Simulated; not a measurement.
All values below come from PBE-D3(BJ)/def2-SVP // B3LYP-D3(BJ)/def2-SVP. All species are isolated molecules in the gas phase.  In the def2 sets, heavy atoms carry core potentials.

Reference species: adamantane-like cage (HSn)3(isopropylSn)O6 (neutral, multiplicity 1).

The dipole moment is 2.18 D, the HOMO is -6.25 eV and the LUMO comes out as -2.52 eV. The HOMO–LUMO gap is 3.73 eV.

Changed species: adamantane-like cage (HSn)3(methylSn)O6 (Y = methyl; the reference has Y = isopropyl).

Predict the effect on the dipole moment, HOMO, LUMO and HOMO–LUMO gap.

the dipole moment falls by 0.68 D, to 1.50 D; the HOMO falls by 0.08 eV, to -6.33 eV; the LUMO falls by 0.05 eV, to -2.57 eV; the HOMO–LUMO gap rises by 0.03 eV, to 3.76 eV.
